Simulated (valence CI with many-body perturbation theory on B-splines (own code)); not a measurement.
E1 line list for Mt XXIX

Calculated by relativistic CI+MBPT: three valence electrons over a frozen Dirac-Fock core [Xe] 4f14 5d10, a basis of 8 s, 8 p, 9 d, 9 f, 6 g, 3 h, 2 i functions for each j, with the one-electron correlation potential Σ1, the two-electron term Σ2, the three-electron term Σ3, Breit, model QED; selected CI, second order for the rest, scaled by the run's own slope (own B-spline code, finite nucleus).

No measured spectrum was set against this ion. As an estimate, large intervals hold to a few tenths of a per cent, small ones and those within an open d or f shell to about a per cent. Core correlation moves these levels by up to 13000 cm⁻¹, and in measured spectra 5 to 20 % of such shifts remained as error; rates that hang on mixing are uncertain with them. The start configuration was taken from a lighter ion of the sequence.

Lines 51 to 100 of 216 in falling wavelength, among levels below 205840 cm⁻¹, chosen from the strongest by gf and those to the six lowest levels. Wavelengths and rates use the calculated energies. Electric multipoles are in the length gauge, E1 and E2 with the static RPA response of the core. Weak lines are less certain than strong ones. Lines between different terms over intervals too small for the method are left out, as are lines whose strength nearly cancels. Where a level lies close to another of its J and parity, the split of strength between their lines is uncertain. The highest levels of a list are the least certain.

Levels are named by their leading jj configuration (3d3/2^4 stands for four electrons in 3d with j = 3/2), which in mixed levels can hold well under half, so a name can repeat and another be missing. Letters in brackets count levels of one name in rising energy.

```csv
λ vac (Å),Upper,Lower,A (s⁻¹),S (a.u.)
2555,(5f5/2 5f7/2 6s) J=7/2 [a],(5f5/2^2 5f7/2) J=5/2 [a],2.22e+03,1.46e-04
2488,(5f5/2 5f7/2^2) J=11/2 [b],(5f5/2 5f7/2 6s) J=11/2 [a],7.05e+02,6.43e-05
2473,(5f5/2 5f7/2^2) J=7/2 [c],(5f5/2 5f7/2 6s) J=5/2 [b],1.14e+03,6.82e-05
2366,(5f7/2^2 6s) J=11/2,(5f5/2 5f7/2^2) J=9/2 [b],1.38e+03,1.08e-04
2256,(5f7/2^2 6s) J=13/2,(5f5/2 5f7/2^2) J=11/2 [a],3.29e+03,2.61e-04
2250,(5f5/2^2 5f7/2) J=9/2 [b],(5f5/2^2 6s) J=9/2,1.41e+03,7.94e-05
2246,(5f5/2^2 5f7/2) J=5/2 [b],(5f5/2^2 6s) J=7/2,3.49e+02,1.17e-05
2240,(5f5/2 5f7/2 6s) J=3/2 [a],(5f5/2^2 5f7/2) J=3/2 [b],5.95e+03,1.32e-04
2240,(5f5/2 5f7/2 6s) J=5/2 [b],(5f5/2^2 5f7/2) J=3/2 [b],5.69e+03,1.89e-04
2218,(5f5/2 5f7/2 6s) J=3/2 [a],(5f5/2^2 5f7/2) J=5/2 [b],1.46e+04,3.16e-04
2218,(5f5/2 5f7/2 6s) J=5/2 [b],(5f5/2^2 5f7/2) J=5/2 [b],7.72e+03,2.50e-04
2202,(5f7/2^2 6s) J=3/2,(5f5/2 5f7/2^2) J=5/2 [b],5.50e+03,1.16e-04
2193,(5f5/2^2 6s) J=5/2,(5f5/2^3) J=3/2,2.91e+04,9.09e-04
2189,(5f5/2 5f7/2^2) J=7/2 [b],(5f5/2 5f7/2 6s) J=7/2 [b],1.14e+03,4.71e-05
2188,(5f5/2 5f7/2 6s) J=5/2 [a],(5f5/2^2 5f7/2) J=7/2 [a],1.53e+04,4.74e-04
2160,(5f7/2^3) J=15/2,(5f5/2 5f7/2 6s) J=13/2,7.41e+02,5.90e-05
2137,(5f5/2 5f7/2 6s) J=11/2 [b],(5f5/2^2 5f7/2) J=11/2 [b],2.11e+04,1.22e-03
2113,(5f5/2 5f7/2 6s) J=7/2 [a],(5f5/2^2 5f7/2) J=9/2 [a],2.11e+03,7.86e-05
2103,(5f5/2 5f7/2 6s) J=5/2 [a],(5f5/2^2 5f7/2) J=3/2 [a],3.02e+03,8.31e-05
2097,(5f5/2 5f7/2 6s) J=13/2,(5f5/2^2 5f7/2) J=15/2,1.72e+03,1.10e-04
2084,(5f5/2^2 6s) J=7/2,(5f5/2^3) J=9/2,1.38e+03,4.93e-05
2084,(5f5/2 5f7/2 6s) J=5/2 [a],(5f5/2^2 5f7/2) J=5/2 [a],2.16e+03,5.80e-05
2077,(5f7/2 6s^2) J=7/2,(5f5/2 5f7/2 6s) J=5/2 [b],3.14e+03,1.11e-04
2059,(5f7/2^2 6s) J=9/2,(5f5/2 5f7/2^2) J=9/2 [a],8.72e+03,3.76e-04
2032,(5f5/2 5f7/2^2) J=7/2 [b],(5f5/2 5f7/2 6s) J=5/2 [a],4.08e+03,1.35e-04
2031,(5f5/2 5f7/2 6s) J=7/2 [b],(5f5/2^2 5f7/2) J=7/2 [a],2.40e+03,7.93e-05
2028,(5f7/2^3) J=9/2,(5f5/2 5f7/2 6s) J=11/2 [b],3.22e+03,1.32e-04
2027,(5f5/2 5f7/2^2) J=9/2 [c],(5f5/2 5f7/2 6s) J=7/2 [b],4.95e+03,2.03e-04
2018,(5f7/2^3) J=3/2,(5f5/2 5f7/2 6s) J=3/2 [b],5.59e+03,9.07e-05
1987,(5f5/2 5f7/2^2) J=7/2 [b],(5f5/2 5f7/2 6s) J=9/2 [b],1.53e+03,4.73e-05
1941,(5f5/2 5f7/2 6s) J=7/2 [b],(5f5/2^2 5f7/2) J=5/2 [a],4.39e+03,1.27e-04
1921,(5f5/2 6s^2) J=5/2,(5f5/2^2 6s) J=5/2,9.89e+03,2.08e-04
1895,(5f7/2^2 6s) J=3/2,(5f5/2 5f7/2^2) J=3/2 [b],2.33e+03,3.14e-05
1873,(5f5/2^2 5f7/2) J=9/2 [b],(5f5/2^2 6s) J=7/2,4.88e+02,1.58e-05
1838,(5f7/2^2 6s) J=11/2,(5f5/2 5f7/2^2) J=11/2 [a],1.38e+04,5.06e-04
1833,(5f5/2 5f7/2^2) J=7/2 [c],(5f5/2 5f7/2 6s) J=7/2 [b],1.17e+04,2.85e-04
1816,(5f5/2 5f7/2 6s) J=9/2 [b],(5f5/2^2 5f7/2) J=9/2 [a],8.96e+03,2.65e-04
1804,(5f7/2^3) J=5/2,(5f5/2 5f7/2 6s) J=3/2 [b],2.87e+03,4.99e-05
1798,(5f5/2 5f7/2 6s) J=3/2 [b],(5f5/2^2 5f7/2) J=3/2 [b],8.95e+03,1.03e-04
1784,(5f5/2 5f7/2 6s) J=3/2 [b],(5f5/2^2 5f7/2) J=5/2 [b],1.92e+04,2.16e-04
1779,(5f5/2 5f7/2 6s) J=11/2 [a],(5f5/2^2 5f7/2) J=11/2 [a],2.52e+03,8.41e-05
1774,(5f5/2 5f7/2^2) J=7/2 [a],(5f5/2^2 6s) J=5/2,2.26e+03,4.99e-05
1762,(5f7/2^3) J=11/2,(5f5/2 5f7/2 6s) J=11/2 [b],4.92e+03,1.59e-04
1756,(5f5/2^2 6s) J=9/2,(5f5/2^3) J=9/2,6.06e+03,1.62e-04
1751,(5f7/2^2 6s) J=5/2,(5f5/2 5f7/2^2) J=5/2 [a],3.54e+04,5.63e-04
1700,(5f5/2 6s^2) J=5/2,(5f5/2^2 6s) J=3/2,1.17e+04,1.70e-04
1690,(5f5/2 5f7/2^2) J=7/2 [c],(5f5/2 5f7/2 6s) J=9/2 [b],1.51e+04,2.87e-04
1688,(5f5/2 5f7/2 6s) J=9/2 [a],(5f5/2^2 5f7/2) J=11/2 [a],4.61e+03,1.10e-04
1688,(5f7/2^2 6s) J=7/2,(5f5/2 5f7/2^2) J=9/2 [a],2.28e+04,4.33e-04
1675,(5f5/2 5f7/2 6s) J=7/2 [b],(5f5/2^2 5f7/2) J=9/2 [a],2.25e+04,4.18e-04
```

Run time: the run behind this needed 2.5 min (wall time) on one thread of Intel Xeon at 2.3 GHz. The host was shared with other jobs, which can slow a run.
